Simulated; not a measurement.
This geometry of CH₅BSi₂ (9 atoms, charge 0, multiplicity 1) is a first-order saddle point.

Computed with RKS PBE0/STO-3G.

```xyz
9
Properties=species:S:1:pos:R:3
B 0.212 2.246 -0.782
Si -0.170 1.198 0.573
C 0.445 -0.536 0.658
Si -0.135 -1.829 -0.236
H 0.660 3.073 -1.471
H -1.452 1.434 1.203
H 1.263 -0.728 1.356
H 0.385 -3.169 -0.112
H -1.208 -1.689 -1.188
```

Problem. Which two structures does it join? (They come from a converged band through this point; their orientation in space is the band's.)

Solution. No bond is made or broken. The dihedral H6–Si2–C3–H7 goes from 175 to 0°.

Image 0:

```xyz
9
Properties=species:S:1:pos:R:3
B 0.490 2.606 -0.312
Si -0.339 1.105 0.064
C 0.485 -0.507 0.128
Si -0.259 -2.016 0.117
H 1.027 3.639 -0.317
H -1.769 1.066 -0.130
H 1.573 -0.479 0.196
H 0.482 -3.248 0.206
H -1.690 -2.164 0.047
```

Image 6:

```xyz
9
Properties=species:S:1:pos:R:3
B -0.447 2.109 -0.762
Si 0.392 1.196 0.471
C 0.437 -0.605 0.656
Si -0.289 -1.786 -0.297
H -0.988 2.739 -1.576
H 1.118 1.949 1.465
H 1.024 -0.948 1.511
H -0.159 -3.193 -0.017
H -1.087 -1.461 -1.450
```

Problem. How far does it lie above each of them?

Solution. 0.220 eV above the first and 0.184 eV above the second. This is the barrier of this one path; another mechanism may lie lower. Limits of this set-up: minimal basis.

The run took 24 s on 1 thread of AMD EPYC 9R45 96-Core Processor (Zen 5), on a shared host, peak memory 0.12 GiB.
